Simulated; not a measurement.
A nudged elastic band was laid between two geometries of AlCl2H2N + H2 (8 atoms, charge 0, multiplicity 1).

These are results of an electronic-structure code, RKS PBE-D4/6-31G*, not measurements.

```json
{
  "movable images": "5",
  "climbing image": "yes",
  "spring": "5.0 eV/Å²",
  "optimiser": "quadratic models (default)",
  "start path": "through a guess of the saddle point",
  "force threshold": "0.05 eV/Å",
  "iteration limit": "60",
  "end points": "relaxed"
}
```

Initial state:

```xyz
8
Properties=species:S:1:pos:R:3
Al -0.011 -0.187 0.354
N 0.052 -0.489 2.098
H -0.749 -0.769 2.660
H 0.905 -0.453 2.654
Cl 1.751 0.285 -0.700
Cl -1.828 -0.403 -0.690
H -0.573 2.609 0.349
H -0.513 2.406 1.072
```

Final state:

```xyz
8
Properties=species:S:1:pos:R:3
Al -0.174 0.636 -0.031
N -0.102 0.290 1.997
H -0.803 -0.416 2.258
H 0.825 -0.076 2.257
Cl 1.805 -0.043 -0.539
Cl -1.768 -0.722 -0.532
H -0.471 2.195 -0.168
H -0.278 1.136 2.554
```

Problem. What changes between the two ends?

Solution. Bonds broken: H7–H8. Bonds formed: Al1–H7, N2–H8. AlCl2H2N + H2 becomes AlCl2H4N.

Problem. Give the energies along the band, and the barrier.

Solution. The forces met the threshold. The highest image is number 3 of 0 to 6, 0.61 eV above the first end and 1.53 eV above the last; the last end lies 0.92 eV below the first. A vibrational analysis at the climbing image gives one clearly imaginary mode, 1075i cm⁻¹: a first-order saddle point. The orbitals stay closed-shell, which can raise the energy where a bond breaks towards radicals; this wasn't checked here.

```
image  path coordinate (Å)  energy (eV)  H7–H8 (Å)  Al1–H7 (Å)  N2–H8 (Å)
    0                 0.00         0.00       0.75        2.85       3.12
    1                 0.57         0.02       0.76        2.57       2.58
    2                 1.13         0.21       0.78        2.17       2.04
    3                 1.70         0.61       1.00        1.81       1.47
    4                 2.27        -0.33       1.65        1.64       1.07
    5                 2.83        -0.80       2.31        1.60       1.03
    6                 3.40        -0.92       2.93        1.59       1.03
```

Problem. What is the geometry of the highest image?

Solution. 
```xyz
8
Properties=species:S:1:pos:R:3
Al -0.099 0.269 0.142
N -0.077 0.044 2.015
H -0.849 -0.410 2.512
H 0.805 -0.113 2.513
Cl 1.785 0.214 -0.813
Cl -1.856 -0.388 -0.830
H -0.375 1.967 0.713
H -0.300 1.415 1.543
```

Problem. What are the harmonic wavenumbers there?

Solution. 1075i, 128, 136, 234, 267, 412, 499, 561, 624, 719, 739, 923, 1396, 1529, 1756, 1767, 3441, 3549 cm⁻¹.

The band took 8 iterations and of the order of 2.1 core-minutes.

Time of the run: 2.2 min on 1 thread of Arm Neoverse V1 (shared host), peak memory 0.12 GiB.
